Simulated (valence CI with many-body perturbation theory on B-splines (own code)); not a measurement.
# Hs³⁺: calculated level list

Computed by valence CI with perturbative core correlation (CI+MBPT): five valence electrons over a frozen Dirac-Fock core [Rn] 5f14, radial functions for each j: 7 s, 7 p, 8 d, 6 f, 4 g, 1 h, with the one-electron correlation potential Σ1, the two-electron term Σ2, the three-electron term Σ3, Breit, model QED; selected CI, second order for the rest, scaled by the run's own slope (own B-spline code, finite nucleus).

No measured spectrum was set against this ion. As an estimate, terms of the open shell hold to 2 to 4 % of their energy, and close levels can change places; different configurations can be misplaced against each other by 1,000 to 8,000 cm⁻¹. Among the levels kept, up to 2500 cm⁻¹ of a level comes from second order outside the variational space, and about a tenth of that is noise between levels of different J, which matters for small intervals.

Levels 46 to 90 of 212, with energies above the lowest level, (6d3/2^4 7s) J=1/2. "Leading %" is the weight of the configuration and term that name the level; weights of strongly mixed levels are sums over their largest components and can fall short. In the jj column 3d3/2^4 stands for four electrons in 3d with j = 3/2. Lifetimes count E1, E2, E3, M1 and M2 decay at the calculated energies, and are blank where another channel may lead or the interval is too uncertain; long ones can be off by a factor of two.

| No. | Configuration | Term | J | E (cm⁻¹) | Leading % | Lifetime | Second component | g | Leading jj |
| --- | --- | --- | --- | --- | --- | --- | --- | --- | --- |
| 46 | 6d⁴7s | ²H | 9/2 | 48467 | 20 | 9.88 ms | 19 % 6d⁵ ²G | 1.116 | 6d3/2^2 6d5/2^2 7s (36 %) |
| 47 | 6d⁴7s | ²I | 11/2 | 48730 | 45 | 65.7 ms | 29 % 6d⁴7s ²H | 1.028 | 6d3/2^2 6d5/2^2 7s (85 %) |
| 48 | 6d⁴7s | ⁴D | 3/2 | 49229 | 49 | 7.35 ms | 15 % 6d⁵ ⁴P | 1.175 | 6d3/2^2 6d5/2^2 7s (45 %) |
| 49 | 6d⁴7s | ⁴D | 7/2 | 50518 | 23 | 9.22 ms | 22 % 6d⁴7s ²F | 1.172 | 6d3/2^2 6d5/2^2 7s (41 %) |
| 50 | 6d⁴7s | ⁴G | 9/2 | 51518 | 18 | 14.2 ms | 12 % 6d³7s² ²G | 1.113 | 6d3/2^2 6d5/2^2 7s (28 %) |
| 51 | 6d⁴7s | ⁴F | 5/2 | 51767 | 34 | 8.18 ms | 11 % 6d⁴7s ²F | 1.113 | 6d3/2 6d5/2^3 7s (34 %) |
| 52 | 6d³7s² | ²G | 7/2 | 52562 | 26 |  | 20 % 6d⁴7s ⁴F | 1.062 | 6d3/2 6d5/2^3 7s (47 %) |
| 53 | 6d⁵ | ⁴F | 3/2 | 52895 | 29 | 9.08 ms | 21 % 6d⁵ ²D | 0.792 | 6d3/2^3 6d5/2^2 (30 %) |
| 54 | 6d⁴7s | ⁴D | 7/2 | 53007 | 17 |  | 16 % 6d⁵ ²F | 1.183 | 6d3/2^2 6d5/2^2 7s (33 %) |
| 55 | 6d⁴7s | ⁴P | 5/2 | 53465 | 18 | 5.22 ms | 16 % 6d⁴7s ⁴D | 1.219 | 6d3/2^2 6d5/2^2 7s (56 %) |
| 56 | 6d⁵ | ²D | 3/2 | 54539 | 22 | 7.01 ms | 14 % 6d³7s² ²P | 1.154 | 6d3/2^2 6d5/2 7s^2 (26 %) |
| 57 | 6d⁵ | ⁴D | 1/2 | 55026 | 30 | 7.13 ms | 29 % 6d⁴7s ⁴D | 0.448 | 6d3/2^2 6d5/2^2 7s (33 %) |
| 58 | 6d⁵ | ⁴F | 5/2 | 56072 | 35 | 7.18 ms | 14 % 6d³7s² ⁴F | 1.105 | 6d3/2^2 6d5/2^3 (54 %) |
| 59 | 6d⁵ | ²H | 9/2 | 56280 | 27 | 8.46 ms | 20 % 6d⁴7s ⁴F | 1.126 | 6d3/2^2 6d5/2^2 7s (27 %) |
| 60 | 6d⁴7s | ⁴F | 3/2 | 56475 | 36 | 5.42 ms | 17 % 6d⁴7s ²D | 0.766 | 6d3/2^2 6d5/2^2 7s (61 %) |
| 61 | 6d⁴7s | ⁴D | 1/2 | 57846 | 42 | 4.43 ms | 14 % 6d³7s² ²P | 0.947 | 6d3/2 6d5/2^3 7s (35 %) |
| 62 | 6d⁴7s | ²H | 9/2 | 58020 | 30 | 5.72 ms | 28 % 6d⁵ ⁴F | 1.134 | 6d3/2^2 6d5/2^3 (33 %) |
| 63 | 6d⁴7s | ⁴P | 5/2 | 58209 | 20 | 4.08 ms | 14 % 6d⁴7s ²D | 1.203 | 6d3/2^2 6d5/2^2 7s (34 %) |
| 64 | 6d⁴7s | ⁴G | 11/2 | 59351 | 52 | 10.3 ms | 21 % 6d⁴7s ⁴H | 1.172 | 6d3/2 6d5/2^3 7s (86 %) |
| 65 | 6d⁴7p | ⁴D° | 1/2 | 59509 | 24 | 3.84 ns | 13 % 6d⁴7p ⁶F° | 0.811 | 6d3/2^4 7p1/2 (78 %) |
| 66 | 6d⁵ | ²D | 3/2 | 59704 | 40 | 6.40 ms | 14 % 6d⁵ ⁴D | 1.069 | 6d3/2^2 6d5/2^3 (39 %) |
| 67 | 6d³7s² | ⁴F | 7/2 | 60376 | 36 | 6.33 ms | 15 % 6d⁴7s ⁴F | 1.134 | 6d3/2 6d5/2^2 7s^2 (29 %) |
| 68 | 6d⁵ | ²F | 5/2 | 60906 | 18 | 4.28 ms | 12 % 6d⁵ ⁴P | 1.151 | 6d3/2 6d5/2^4 (37 %) |
| 69 | 6d⁴7s | ²I | 13/2 | 61786 | 69 | 9.80 ms | 28 % 6d⁴7s ⁴H | 1.121 | 6d3/2 6d5/2^3 7s (87 %) |
| 70 | 6d⁵ | ²H | 11/2 | 62907 | 24 | 8.59 ms | 21 % 6d³7s² ²H | 1.062 | 6d3/2 6d5/2^4 (50 %) |
| 71 | 6d³7s² | ⁴P | 1/2 | 63762 | 27 | 2.64 ms | 17 % 6d⁴7s ⁴D | 1.553 | 6d3/2 6d5/2^3 7s (33 %) |
| 72 | 6d⁴7s | ²F | 5/2 | 64184 | 25 | 4.00 ms | 14 % 6d⁴7s ⁴D | 1.080 | 6d3/2 6d5/2^3 7s (48 %) |
| 73 | 6d⁴7s | ⁴F | 9/2 | 64318 | 24 | 13.2 ms | 19 % 6d⁵ ²G | 1.156 | 6d3/2^2 6d5/2^3 (27 %) |
| 74 | 6d⁴7s | ²F | 7/2 | 64537 | 16 |  | 13 % 6d⁴7s ⁴D | 1.114 | 6d3/2^2 6d5/2^2 7s (27 %) |
| 75 | 6d⁵ | ²P | 3/2 | 64669 | 28 | 21.6 ms | 22 % 6d⁴7s ²P | 1.161 | 6d3/2^2 6d5/2^2 7s (46 %) |
| 76 | 6d⁵ | ²G | 7/2 | 65679 | 28 |  | 16 % 6d⁵ ⁴F | 1.123 | 6d3/2^2 6d5/2^3 (34 %) |
| 77 | 6d⁴7s | ⁴F | 5/2 | 66198 | 34 |  | 17 % 6d⁵ ²D | 1.135 | 6d3/2^2 6d5/2^2 7s (39 %) |
| 78 | 6d⁴7s | ²G | 7/2 | 66839 | 24 |  | 20 % 6d⁴7s ⁴D | 1.116 | 6d3/2 6d5/2^3 7s (57 %) |
| 79 | 6d⁴7s | ⁴P | 5/2 | 67762 | 24 |  | 10 % 6d⁴7s ⁴F | 1.266 | 6d3/2 6d5/2^3 7s (46 %) |
| 80 | 6d⁴7s | ⁴F | 3/2 | 68528 | 20 |  | 18 % 6d⁴7s ⁴P | 1.123 | 6d3/2 6d5/2^3 7s (56 %) |
| 81 | 6d³7s² | ²H | 9/2 | 68552 | 27 | 5.62 ms | 21 % 6d⁴7s ⁴F | 1.146 | 6d3/2 6d5/2^2 7s^2 (37 %) |
| 82 | 6d⁵ | ²P | 1/2 | 68796 | 31 | 2.45 ms | 20 % 6d⁴7s ²P | 0.994 | 6d3/2 6d5/2^3 7s (45 %) |
| 83 | 6d⁴7s | ²G | 7/2 | 69453 | 24 |  | 20 % 6d⁴7s ²F | 1.078 | 6d3/2^2 6d5/2^2 7s (32 %) |
| 84 | 6d⁴7s | ²H | 11/2 | 69729 | 50 | 5.50 ms | 21 % 6d⁵ ²H | 1.059 | 6d3/2 6d5/2^3 7s (66 %) |
| 85 | 6d⁴7s | ²P | 3/2 | 69848 | 23 |  | 11 % 6d⁴7s ⁴F | 1.053 | 6d3/2 6d5/2^3 7s (41 %) |
| 86 | 6d³7s² | ⁴P | 5/2 | 69948 | 19 | 4.79 ms | 19 % 6d³7s² ²D | 1.286 | 6d3/2 6d5/2^2 7s^2 (27 %) |
| 87 | 6d⁴7p | ⁴P° | 1/2 | 70319 | 31 | 3.05 ns | 19 % 6d⁴7p ⁶F° | 1.555 | 6d3/2^3 6d5/2 7p1/2 (82 %) |
| 88 | 6d⁴7s | ⁴F | 7/2 | 70886 | 38 |  | 19 % 6d³7s² ²G | 1.098 | 6d3/2 6d5/2^3 7s (40 %) |
| 89 | 6d⁴7p | ⁶F° | 3/2 | 72546 | 21 | 4.27 ns | 15 % 6d⁴7p ⁴D° | 0.918 | 6d3/2^3 6d5/2 7p1/2 (52 %) |
| 90 | 6d⁴7s | ²G | 9/2 | 72870 | 26 | 5.51 ms | 12 % 6d⁵ ²G | 1.167 | 6d3/2 6d5/2^3 7s (48 %) |

Where two levels of one J and parity lie close, their mixing, g and order are uncertain.

Run time: the run behind this took 15 min on one thread of Intel Xeon at 2.3 GHz. The host was shared with other jobs, which can slow a run.
